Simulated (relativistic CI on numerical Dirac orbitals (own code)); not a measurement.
# Bh XIII: q coefficients and field-shift factors

Calculated at this level of theory: Dirac-Coulomb-Breit CI, separate exchange-only KLI orbitals for each configuration, derivatives by finite differences, unscaled Slater integrals, QED left out (own radial code, finite nucleus).

Configuration list (outside the closed core [Xe] 4f14 5d10): 5f⁹6s²6p⁶, 5f¹¹6p⁶, 5f¹¹6s6p⁵, 5f⁹6p⁶7s². Levels of other configurations are missing.

With x = (α/α₀)² − 1 an excitation energy changes as ω = ω₀ + qx; K = 2q/ω₀ is the relative enhancement. Terms are leading LS components, so labels can repeat. The field-shift factor is F = δν/δ⟨r²⟩ for the transition from the lowest level.

Lowest level 5f⁹6s²6p⁶ ⁶H°15/2.

```csv
Level,ω₀ (cm⁻¹),q (cm⁻¹),K,F (GHz/fm²)
5f⁹6s²6p⁶ ⁴F°9/2,13127.9,-2584,-0.394,1.32
5f⁹6s²6p⁶ ⁴G°11/2,15636.0,1415,0.181,3.2
5f⁹6s²6p⁶ ⁴D°3/2,23857.8,-4320,-0.362,2.52
5f⁹6s²6p⁶ ⁶H°13/2,27029.3,29250,2.16,15.5
5f⁹6s²6p⁶ ⁶F°11/2,35257.5,29910,1.7,17.1
5f⁹6s²6p⁶ ²D°5/2,35988.9,3665,0.204,7.54
5f⁹6s²6p⁶ ⁶F°7/2,36146.7,13660,0.756,11.2
5f⁹6s²6p⁶ ⁶H°15/2,36546.0,19850,1.09,13.7
5f⁹6s²6p⁶ ⁶H°9/2,38198.8,29860,1.56,17.6
5f⁹6s²6p⁶ ⁴G°7/2,38891.6,25820,1.33,16.3
5f⁹6s²6p⁶ ⁴D°1/2,45278.6,27150,1.2,17.8
5f⁹6s²6p⁶ ⁶F°5/2,45915.3,29670,1.29,18.9
5f⁹6s²6p⁶ ⁴K°17/2,47386.6,22430,0.947,16.5
```

At this charge energies of transitions that change n are usually good to better than 1 %, and those within a shell (Δn = 0) to a few per cent. Terms inside the open d or f shell come out 10 to 20 % too wide with unscaled integrals. Levels and lines within the n = 5 or 6 shells can be off by up to 10 % or somewhat more, and those that change n by about 2 %, since core polarisation is missing.
